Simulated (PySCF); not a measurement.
## Radial density of Fm⁹¹⁺ (fermium, charge +91)

r2SCAN0, [He] 2s2 2p5, 2P determinant. All numbers are calculated (PySCF 2.14, scalar relativity by spin-free X2C-1e, in an even-tempered Gaussian basis (18 s from 84 bohr⁻², ratio 2.2; 13 p from 110 bohr⁻², ratio 2.2; 5 d from 410 bohr⁻², ratio 2.4; 5 f from 620 bohr⁻², ratio 2.4; 4 g from 930 bohr⁻², ratio 2.4)).

```csv
r (bohr),4πr²ρ (e/bohr),4πr²(ρα − ρβ)
0.0110,125.7,4.1847
0.0185,103.1,11.3604
0.0311,136.9,19.5089
0.0524,111.2,14.9937
0.0881,21.20,2.9102
0.148,0.3607,0.0541
0.249,0.0001247,0.0000
```

Densities and radii are taken from the X2C orbitals without a picture-change correction, which distorts them close to the nucleus.

Spin-orbit coupling, absent here, splits the open shell strongly.
